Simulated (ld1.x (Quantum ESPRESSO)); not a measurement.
## Pseudopotential generation for Cr (Z = 24): RRKJ, PBE, scalar-relativistic.

```
Element                 : Cr
Generator               : ld1.x (Quantum ESPRESSO) 7.5
Type                    : norm-conserving RRKJ (Kleinman–Bylander form)
Functional              : PBE
Relativity              : scalar-relativistic
Frozen core             : [Ne]
Valence charge          : 14
Reference configuration : 3s2 3p6 3d5 4s1 4p0
Partial waves           : 3s (bound): rc 1.25 bohr; 3d (bound): rc 1.05 bohr; 3p (bound): rc 1.55 bohr
Local potential         : the p channel
Core correction         : none
```

Occupied shells without a wave of their own: 4s. They enter only through the test configuration that unscreens the potential.

All-electron outer shells of the reference configuration (PBE, scalar-relativistic, ld1.x):

| shell | level (eV) | outermost node (bohr) | outermost maximum (bohr) |
| --- | --- | --- | --- |
| 2s | -667.15 | 0.09 | 0.24 |
| 2p | -560.70 | – | 0.20 |
| 3s | -73.99 | 0.36 | 0.78 |
| 3p | -45.44 | 0.33 | 0.80 |
| 4s | -4.01 | 1.12 | 2.74 |
| 3d | -2.91 | – | 0.84 |
| 4p | -0.99 | 1.25 | 3.94 |

(1) Estimate the cutoffs (Ry, on a coarse ladder) from which the occupation-weighted sum of valence levels, in a spherical-Bessel basis at the reference potential, stays within 10 and 1 mRy of its value at 400 Ry.

(2) What does a ghost test show?

(3) Which valence shell sets the plane-wave cutoff?

(4) Tests: 3s2 3p6 3d5 4s0 4p0; 3s2 3p6 3d4 4s0 4p0; 3s2 3p6 3d3 4s0 4p0; 3s2 3p6 3d2 4s0 4p0; 3s1 3p6 3d5 4s1 4p0; 3s2 3p6 3d6 4s0 4p0; 3s2 3p6 3d5 4s0 4p1. Which has the largest error in its energy relative to the reference configuration, and how large is it?

Answers

(1) 140 Ry and 160 Ry.

(2) No extra level below or beside the all-electron valence levels (s, d, p, f tested).

(3) 3d: its level needs 140 Ry to come within 1 mRy, against 70 Ry for 3s.

(4) 3s2 3p6 3d2 4s0 4p0, with -350 meV (all-electron minus pseudo) on +102.06 eV.

The run behind this took 2.6 s on one thread (processor not recorded).
